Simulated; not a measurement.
Consider the ligand exchange at the Si–N bond: `N[SiH2][GaH2]` + CH₃NH₂ → `CN[SiH2][GaH2]` + NH₃.

Computed with an electronic-structure code on PBE0-D4/def2-TZVP structures; ΔE is electronic, products minus reactants. CCSD(T)/CBS adds triple-zeta CCSD(T) − MP2 to the extrapolated MP2 energy (def2 sets, frozen cores). This one scheme is used for every species. Functionals use def2-TZVPP. For Ga outer-core shells are correlated without core-valence functions, which leaves a few kJ/mol of doubt a bond. Scalar relativity is left out up to krypton. Each species was taken in one conformer, which may not be the lowest.

```
          level  ΔE (kJ/mol)
         PBE-D4         -5.9
   CAM-B3LYP-D4         -4.2
         B2PLYP         -3.1
            PBE         -2.9
          BHLYP         -0.4
   MP2/def2-SVP         -6.1
 MP2/def2-TZVPP         -6.8
CCSD/def2-TZVPP         -4.3
```

Task: What does CCSD(T)/CBS give? (Best estimate.)

Result: Computed: -5.8 kJ/mol. The listed levels differ from it by -0.1, 1.6, 2.7, 2.9, 5.4, -0.3, -1.0, 1.5 kJ/mol.

Largest T1 diagnostic among the species: 0.012.

Leaving LDA and LC-ωPBE aside and taking each functional with its dispersion term where it has one, the values, not all of them listed here, spread over 4.2 kJ/mol, from revPBE-D4 to B2PLYP. LDA lies −3.1 kJ/mol from PBE without D4. In def2-TZVPP, CCSD(T) changes the Hartree–Fock value by −7.6 kJ/mol (the triples alone add −1.4 kJ/mol) and MP2 changes it by −8.7 kJ/mol. The D4 term adds −4.7 kJ/mol with B3LYP and −2.7 kJ/mol with PBE0; it sums over pairs of atoms, weighted by their polarisabilities, and B3LYP, whose exchange is more repulsive, gets the larger term.

B3LYP here is the variant with VWN-RPA as its local correlation; programs differ in this.

CCSD(T)/CBS has its own doubt, a few kJ/mol and more with outer-core shells, so smaller differences from it don't rank the levels.

Wall times of runs on species here (4 to 12 atoms): revPBE-D4/def2-TZVPP single point (4 runs), 0.56 to 3 s each on 2 threads; PBE0-D4/def2-TZVPP single point (4 runs), 0.46 to 4.7 s each on 2 threads; B3LYP-D4/def2-TZVPP single point (4 runs), 0.83 to 8.5 s each on 2 threads; PBE0-D4/def2-TZVP vibrational analysis (4 runs), 7.5 s to 1.8 min each on 2 threads, plus one NVIDIA H100 GPU for one of the runs. They ran on AMD EPYC 7R13 or Arm Neoverse V2 (where recorded). Some hosts and some GPUs were shared, and the program was a development build.
